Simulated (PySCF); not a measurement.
Isomers of C5H8FNSi, one GFN2-xTB conformer each. Single-point energies are computed at CAM-B3LYP/def2-SVPD (PySCF, gas phase, no added dispersion term), electronic only.

```tsv
SMILES	GFN2-xTB relative energy (kcal/mol)
C[C@H]([SiH3])/C(C#N)=C/F	55.7
C#C[C@@H]1C[Si@H](CF)N1	67.9
C[SiH2]n1cccc1F	0.0
N#C[C@]1(F)CCC[SiH2]1	40.8
```

Conformers: `[CH3:1][C@H:2]([SiH3:3])/[C:4]([C:5]#[N:6])=[CH:7]/[F:8]` with C1–C2–C4–C5 53°; `[CH:1]#[C:2][C@@H:3]1[CH2:4][Si@H:5]([CH2:6][F:7])[NH:8]1` with C4–Si5–C6–F7 177°, C2–C3–C4–Si5 -127°, C3–C4–Si5–C6 119°, C4–Si5–N8–C3 -8°, C2–C3–N8–Si5 130°; `[CH3:1][SiH2:2][n:3]1[cH:4][cH:5][cH:6][c:7]1[F:8]` with C1–Si2–N3–C4 119°; `[N:1]#[C:2][C@:3]1([F:4])[CH2:5][CH2:6][CH2:7][SiH2:8]1` with C2–C3–C5–C6 -160°, C3–C5–C6–C7 51°, C5–C6–C7–Si8 -40°, C6–C7–Si8–C3 16°.

Question: What does CAM-B3LYP/def2-SVPD give for the same structures?

Answer: 
```csv
SMILES,CAM-B3LYP/def2-SVPD E (Eh),CAM-B3LYP/def2-SVPD (kcal/mol),GFN2-xTB (kcal/mol),point group
C[SiH2]n1cccc1F,-638.95902,0.0,0.0,C1
N#C[C@]1(F)CCC[SiH2]1,-638.92242,23.0,40.8,C1
C[C@H]([SiH3])/C(C#N)=C/F,-638.89213,42.0,55.7,C1
C#C[C@@H]1C[Si@H](CF)N1,-638.86448,59.3,67.9,C1
```

Both levels put the same isomer lowest; measured from each level's own lowest isomer, the values differ by up to 17.8 kcal/mol (N#C[C@]1(F)CCC[SiH2]1: 40.8 against 23.0). As drawn, the lowest has an aromatic ring, which the highest lacks; the highest has a four-membered ring, a C≡C bond and an N–H bond, which the lowest lacks.

Question: Which frontier levels, dipoles and rotational constants go with these structures?

Answer: 
```tsv
SMILES	HOMO (eV, CAM-B3LYP/def2-SVPD)	LUMO (eV)	dipole (D)	A, B, C (MHz)
C[SiH2]n1cccc1F	-7.42	1.11	1.86	3008, 1382, 1058
N#C[C@]1(F)CCC[SiH2]1	-9.78	0.62	4.76	2625, 1389, 1241
C[C@H]([SiH3])/C(C#N)=C/F	-8.99	-0.40	4.72	2226, 1107, 996.4
C#C[C@@H]1C[Si@H](CF)N1	-8.43	0.78	1.45	3923, 852.4, 801.3
```

Cost: 4 timed runs behind this (TDDFT CAM-B3LYP/def2-SVPD; inputs of 16 atoms) took 59 s to 2.4 min of wall time each, on one thread of Arm Neoverse V1 or Intel Xeon at 2.5 GHz (where recorded). Some hosts were shared with other jobs.
